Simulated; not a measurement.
Reaction (cleavage of the B–Si bond): `B[SiH2]OC` + `[AlH2][SH]` → `B[S][AlH2]` + `CO[SiH3]`

Calculated with an electronic-structure code (gas phase, PBE0-D4/def2-TZVP geometries, no zero-point term in ΔE). CCSD(T)/CBS is the MP2 limit (def2-TZVPP, def2-QZVPP) plus CCSD(T) − MP2 in def2-TZVPP, frozen cores. This one scheme is used for every species. Functionals use def2-TZVPP. One conformer a species, not always the lowest.

`B[SiH2]OC`:

Cartesian coordinates in Å:
```
B -0.532 -1.885 1.399
Si 0.212 -0.169 0.694
O -0.307 0.121 -0.843
C 0.077 1.270 -1.559
H -1.253 -2.599 0.768
H -0.244 -2.226 2.510
H -0.186 0.965 1.590
H 1.709 -0.213 0.729
H -0.240 2.187 -1.047
H 1.164 1.310 -1.700
H -0.399 1.240 -2.541
```

`[AlH2][SH]`:

```xyz
5

Al   -0.287   -0.406    0.421
S     0.043    0.570   -1.502
H    -1.449   -1.472    0.481
H     0.634   -0.012    1.644
H     1.059    1.321   -1.045
```

`B[S][AlH2]`:

Cartesian coordinates in Å:
```
B -1.041 1.139 -0.068
S 0.739 1.109 -0.226
Al 1.091 -1.050 0.051
H -1.666 0.142 0.131
H -1.579 2.199 -0.170
H -0.138 -2.008 0.300
H 2.595 -1.531 -0.018
```

`CO[SiH3]`:

Cartesian coordinates in Å:
```
C -1.035 0.516 0.719
O -0.082 0.737 -0.294
Si 1.005 -0.409 -0.744
H -1.702 -0.318 0.468
H -1.637 1.419 0.826
H -0.556 0.301 1.682
H 1.821 0.188 -1.826
H 0.313 -1.634 -1.234
H 1.872 -0.800 0.403
```

Question: Is it downhill or uphill in electronic energy at CCSD(T)/CBS, and by how much? (Estimate.)

Answer: Computed: Downhill: ΔE = -106.3 kJ/mol.

Question: What do these levels give: PBE-D4, BLYP-D4, ωB97M-V, BLYP, r2SCAN, BHLYP, CAM-B3LYP, LC-ωPBE, CCSD/def2-SVP, MP2/def2-TZVPP, SCS-MP2/def2-TZVPP, CCSD/CBS(def2)? (Best estimate.)

Answer: The calculation gave: PBE-D4 -102.9, BLYP-D4 -103.8, ωB97M-V -106.6, BLYP -101.7, r2SCAN -105.6, BHLYP -104.0, CAM-B3LYP -103.0, LC-ωPBE -100.7, CCSD/def2-SVP -111.2, MP2/def2-TZVPP -116.1, SCS-MP2/def2-TZVPP -111.7, CCSD/CBS(def2) -103.2 kJ/mol.

Largest T1 diagnostic among the species: 0.014.

At CCSD(T), def2-SVP lies −7.9 kJ/mol from the extrapolated value and def2-TZVPP +0.2 kJ/mol. In def2-TZVPP, CCSD(T) changes the Hartree–Fock value by −5.2 kJ/mol (the triples alone add −3.1 kJ/mol) and MP2 changes it by −15.2 kJ/mol. Leaving LDA and LC-ωPBE aside and taking each functional with its dispersion term where it has one, the values, not all of them listed here, spread over 7.7 kJ/mol, from PBE-QIDH to B97M-V. LDA lies −4.1 kJ/mol from PBE without D4.

Wall times of runs on species here (5 to 11 atoms): CCSD(T)/def2-SVP single point (4 runs), 0.5 to 3.3 s each; PBE-D4/def2-TZVPP single point (4 runs), 1.6 to 2.8 s each; LC-wPBE/def2-TZVPP single point (2 runs), 2 to 2.9 s each; PBE0-D4/def2-TZVP relaxation (4 runs), 9 to 22 s each; CCSD(T)/def2-TZVPP single point (4 runs), 5.5 s to 5.8 min each; PBE0-D4/def2-TZVP vibrational analysis (4 runs), 32 s to 2.2 min each. They ran on 2 threads of Arm Neoverse V1 or Arm Neoverse V2 (where recorded). Some hosts were shared, so the times are rough. The program was a development build.
